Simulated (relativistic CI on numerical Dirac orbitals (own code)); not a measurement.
# Sg⁵⁴⁺: q coefficients and field-shift factors

Calculated at this level of theory: Dirac-Coulomb-Breit CI, KLI orbitals optimised for each configuration, derivatives by finite differences, unscaled Slater integrals, QED left out (own radial code, finite nucleus).

Configuration list (outside the closed core [Kr] 4d10): 4f6, 4f5.5s, 4f4.5s2. Levels of other configurations are missing.

With x = (α/α₀)² − 1 an excitation energy changes as ω = ω₀ + qx; K = 2q/ω₀ is the relative enhancement. Terms are leading LS components, so labels can repeat. The field-shift factor is F = δν/δ⟨r²⟩ for the transition from the lowest level.

Lowest level 4f6 3P_0.

```
   Level  ω₀ (cm⁻¹)  q (cm⁻¹)  F (GHz/fm²)
4f6 5D_1     207663    235400         57.9
4f6 3H_6     283946    224700         60.4
4f6 5D_2     285859    254100         65.9
4f6 3F_3     315954    249300         66.5
4f6 3G_4     338207    251100         68.2
4f6 3H_5     341961    247100         67.6
4f6 7F_0     443845    468100          117
4f6 5D_2     455891    444700          113
4f6 5G_6     483981    462600          118
4f6 7F_3     492097    469200          120
4f6 3K_7     512755    454400          118
4f6 7F_1     512836    480600          123
4f6 7F_4     515215    472400          122
```

At this charge energies of transitions that change n are usually good to better than 1 %, and those within a shell (Δn = 0) to a few per cent.

Task: Which transition from the lowest level has the largest |K|?

Result: 4f6 5D_1 at 207663 cm⁻¹, K = 2.27.
